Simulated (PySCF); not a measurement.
Compound: trans-RuMe2(CO)4, C₆H₆O₄Ru (singlet state).
Bonds: Ru1–C2, Ru1–C6, Ru1–C10, Ru1–C12, Ru1–C14, Ru1–C16, C10–O11, C12–O13, C14–O15, C16–O17. Hydrogens: H3, H4, H5 on C2; H7, H8, H9 on C6.

The calculation used PySCF, PBE0-D3(BJ)/def2-SVP geometry optimisation, gas phase, def2 core potentials past Kr.

Q: How far are the bound atoms from Ru1?

A: 6 atoms: C14 1.931 Å, C10 1.931 Å, C12 1.931 Å, C16 1.931 Å, C6 2.215 Å, C2 2.215 Å. The nearest atom not counted as bound is H9, at 2.80 Å (others tie with it).

Q: List the angles at Ru1.

A: 
```
      angle  degrees  distance of the outer atoms (Å)
  C2–Ru1–C6    179.9                             4.43
C14–Ru1–C16    179.4                             3.86
C10–Ru1–C12    179.3                             3.86
 C2–Ru1–C10     91.3                             2.97
 C6–Ru1–C12     90.6                             2.95
 C6–Ru1–C16     90.4                             2.95
 C6–Ru1–C14     90.2                             2.94
C12–Ru1–C14     90.1                             2.73
C12–Ru1–C16     90.0                             2.73
C10–Ru1–C16     90.0                             2.73
C10–Ru1–C14     90.0                             2.73
 C2–Ru1–C14     89.8                             2.93
 C2–Ru1–C16     89.5                             2.93
 C2–Ru1–C12     89.4                             2.92
 C6–Ru1–C10     88.8                             2.91
```

Q: What is the shape at Ru1?

A: Octahedral: the three widest angles are 179.9°, 179.4° and 179.3°, the others run from 88.8° to 91.3°. The Ru–C distances aren't all alike: 1.931 to 2.215 Å.

Q: What are the other bond lengths?

A: C10–O11 and 3 like bonds 1.138 Å. (A selection.)

Q: Give some angles away from the centre.

A: Ru1–C10–O11 179.8°.

Charge 0, singlet. PBE0-D3(BJ)/def2-SVP frequencies: not computed here.

Time: 5.2 min wall; peak memory 0.94 GiB. Hardware: Arm Neoverse V2, one thread, shared host with 32 logical CPUs at a one-minute load of 27. This is the geometry optimisation.
